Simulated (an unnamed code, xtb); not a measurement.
PBE against PBE0 for C2H9NSi (SMILES CN(C)[SiH3]), multiplicity 1. Each level is taken at its own relaxed geometries (xtb for GFN2-xTB; the unnamed code for the rest; where no basis is named, def2-TZVP; DFT functionals carry a dispersion term only where D3 is named).

The structure compared is the lowest at PBE0 among those that both levels reach and that pass the checks made (modes over 15 cm⁻¹, clear bonding, no singlet with degenerate open orbitals and, where defined, T1 under 0.022 for singlets or 0.03 for open shells and <S²> within 0.1 of the pure value). Its geometry at PBE:

```xyz
13

C     -0.5193     0.9206     1.0405
N      0.1790     0.1376     0.0344
C      0.9878    -0.9354     0.5890
Si    -0.4233     0.0417    -1.5883
H     -1.0627     1.7522     0.5690
H     -1.2493     0.3234     1.6241
H      0.2015     1.3532     1.7576
H      0.3877    -1.6930     1.1330
H      1.5394    -1.4512    -0.2103
H      1.7288    -0.5283     1.3004
H      0.6853    -0.4638    -2.4562
H     -1.6042    -0.8727    -1.7965
H     -0.8509     1.4158    -1.9966
```
Charge 0, spin multiplicity 1.

```json
[
 {"quantity": "mean C–H bond (Å)", "GFN2-xTB": "1.093", "PBE": "1.105", "PBE0": "___"},
 {"quantity": "mean N–C bond (Å)", "GFN2-xTB": "1.440", "PBE": "1.454", "PBE0": "___"},
 {"quantity": "mean N–Si bond (Å)", "GFN2-xTB": "1.719", "PBE": "1.734", "PBE0": "___"},
 {"quantity": "mean Si–H bond (Å)", "GFN2-xTB": "1.466", "PBE": "1.500", "PBE0": "___"},
 {"quantity": "highest mode (cm⁻¹)", "GFN2-xTB": "3034", "PBE": "3029", "PBE0": "___"},
 {"quantity": "harmonic zero-point energy (kcal/mol)", "GFN2-xTB": "65.43", "PBE": "65.08", "PBE0": "___"}
]
```

Task: Estimate the withheld PBE0 values from the levels shown.

Result: 
- mean C–H bond (Å), PBE0: 1.097
- mean N–C bond (Å), PBE0: 1.442
- mean N–Si bond (Å), PBE0: 1.718
- mean Si–H bond (Å), PBE0: 1.490
- highest mode (cm⁻¹), PBE0: 3112
- harmonic zero-point energy (kcal/mol), PBE0: 67.21

PBE − PBE0: mean C–H bond (Å) +0.008; mean N–C bond (Å) +0.011; mean N–Si bond (Å) +0.015; mean Si–H bond (Å) +0.010; highest mode (cm⁻¹) -83; harmonic zero-point energy (kcal/mol) -2.13.

The ab initio and DFT runs are restricted. Only some starts were tried; other isomers or loose complexes may lie lower. Modes are matched by rank, not by symmetry. 

PBE0 is itself an approximate functional, so these are differences between two approximations. Differences are taken before rounding.
Bonds are judged by distance (1.2 times the sum of covalent radii, 1.32 for bridging hydrogen, 1.5 where pieces are held stiffly; atoms across a flat four-ring of two O, N, S or halogen bridges, and doubly bridged s-block atoms, are not joined).
